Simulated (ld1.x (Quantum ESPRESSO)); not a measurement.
## PBE ultrasoft dataset for silver (Ag), fully relativistic all-electron reference.

Ag (Z = 47), ultrasoft, made with ld1.x (Quantum ESPRESSO) 7.5 (PBE, fully relativistic). Core [Ar] 3d10 4s2, reference 4p6 4d10 5s0 5p0 (charge +1). Waves: 5s (bound, empty): rcut 2.60, rcutus 2.75 bohr; 5s channel at 0.7 Ry: rcut 2.60, rcutus 2.75 bohr; 4p (bound): rcut 1.35, rcutus 1.60 bohr; 5p (bound, empty): rcut 1.35, rcutus 1.60 bohr; 4d (bound): rcut 1.80, rcutus 1.90 bohr; 4d channel at -0.93 Ry: rcut 1.80, rcutus 1.90 bohr. Local part: all-electron potential smoothed inside 1.50 bohr (lloc = -2). Core correction: a·sin(br)/r model core inside 0.90 bohr. Augmentation charge: built from norm-conserving waves at rcut, not smoothed further.

Open shells are filled in proportion to 2j + 1 (rel_dist='average').

What the tests gave:

* Configuration tests: test run stopped at test 5 of 7 (negative rho)
* Lowest eigenvalue of the overlap operator: 0.15 (p1/2 channel)

A Bessel basis up to 400 Ry misses an occupied level by 0.88 Ry, so cutoffs and ghosts were not judged.

Generation and tests took about 2.3 s on one core of a shared server CPU.
